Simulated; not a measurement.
The numbers below are computed, except where a source is named.
The zinc ion Zn+, configuration [Ar] 3d9 4s1 5s1 (not the ground configuration).

Level of theory: Dirac Kohn-Sham, PBE, spin-unpolarised, spherical densities, point nucleus; open shells are shared between the two j in proportion to 2j + 1 (a radial shooting solver on a logarithmic mesh with Libxc functionals).

Energy parts (eV):
total: -48843.154
kinetic: 49752.925
electron-nucleus: -117205.994
Hartree: 20537.310
exchange-correlation: -1927.395

Orbitals (lengths in bohr, moments of r in powers of bohr; <r^-3> diverges for s and p1/2; r(90%) holds 90 % of the orbital's charge):
orbital  occ.  eigenvalue (eV)  r(90%)   <1/r>  <r^-3>  small-component weight
1s1/2       2        -9546.739  0.0899   30.23       -                1.17e-02
2s1/2       2        -1181.904   0.350   6.621       -                2.24e-03
2p1/2       2        -1043.622   0.321   6.577       -                2.22e-03
2p3/2       4        -1019.755   0.326   6.420   769.3                2.18e-03
3s1/2       2        -152.3823    1.01   2.106       -                5.03e-04
3p1/2       2        -108.4886    1.08   1.976       -                4.55e-04
3p3/2       4        -105.3791    1.09   1.939   101.0                4.45e-04
3d3/2     3.6         -32.5029    1.42   1.593   10.48                3.19e-04
3d5/2     5.4         -32.1129    1.43   1.583   10.22                3.16e-04
4s1/2       1         -19.9966    3.21  0.6058       -                6.29e-05
4p1/2       0         -12.4485    4.08  0.4862       -                4.21e-05
4p3/2       0         -12.2507    4.13  0.4793   6.474                4.12e-05
5s1/2       1          -6.0036    7.81  0.2339       -                1.35e-05
4d3/2       0          -4.6498    7.53  0.2502  0.2488                1.32e-05
4d5/2       0          -4.6408    7.54  0.2497  0.2458                1.32e-05

The highest occupied level is 5s1/2 at -6.004 eV. The configuration is held as typed, so some empty levels lie below it. Summed over all electrons, <r^2> = 52.26 bohr^2, which gives a Langevin (diamagnetic) susceptibility term of -41.4 x 10^-6 cm^3/mol.

Cost: the run behind this took 0.11 s of wall time on one thread (processor not recorded).
